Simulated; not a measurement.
Computed order of ionisation of thorium. At each step one electron was removed from each of the four highest sub-shells of the ion before, moves of one valence electron (up to charge 6) and the configuration listed by NIST were tried, and the lowest configuration was kept. Calculated with a radial shooting solver on a logarithmic mesh with Libxc functionals: scalar-relativistic Kohn-Sham, PBE, spin-polarised, spherical densities, finite nucleus; Fermi nuclear charge, rms radius of each element as measured or else 0.836 A^(1/3) + 0.57 fm. Open shells are filled with parallel spins first.

species	lowest configuration found	NIST configuration	margin to the next tried (eV)	IE (eV)	NIST IE (eV)	kind
Th	[Rn] 6d2 7s2	same	0.162	6.193	6.307	exp.
Th+	[Rn] 6d2 7s1	[Rn] 6d1 7s2 lies 0.337 eV higher	0.045	12.017	12.1	exp.
Th2+	[Rn] 5f1 6d1	same	0.663	17.841	18.32	semi-emp.
Th3+	[Rn] 5f1	same	2.094	29.431	28.65	exp.
Th4+	[Rn]	same	18.560	60.790	58	theory
Th5+	[Hg] 6p5	same	24.184	72.502	69	theory
Th6+	[Hg] 6p4	same	25.082	84.435	82	theory
Th7+	[Hg] 6p3	same	26.009	100.15	95	theory
Th8+	[Hg] 6p2	same	23.421	113.05	118	theory
Th9+	[Hg] 6p1	same	25.207	126.07	133	theory
Th10+	[Hg]	same	27.231	168.70	165	theory
Th11+	[Xe] 4f14 5d10 6s1	same	58.831	185.52	181	theory
Th12+	[Xe] 4f14 5d10	same	60.506	265.47	262	theory
Th13+	[Xe] 4f14 5d9	same	103.41	289.53	285	theory

Reference values: NIST Atomic Spectra Database (exp. = measured, semi-emp. = semi-empirical, theory = theoretical value adopted there). Open shells are spherical and high-spin; term and fine-structure splittings are not resolved. Spin-orbit splitting is averaged out at the scalar-relativistic level.

Beside tabulated values, note that scalar-relativistic runs lack spin-orbit coupling.

Timing: 15 timed runs behind this needed 0.29 to 5.8 s of wall time each (median 0.51 s), on one thread (processor not recorded).
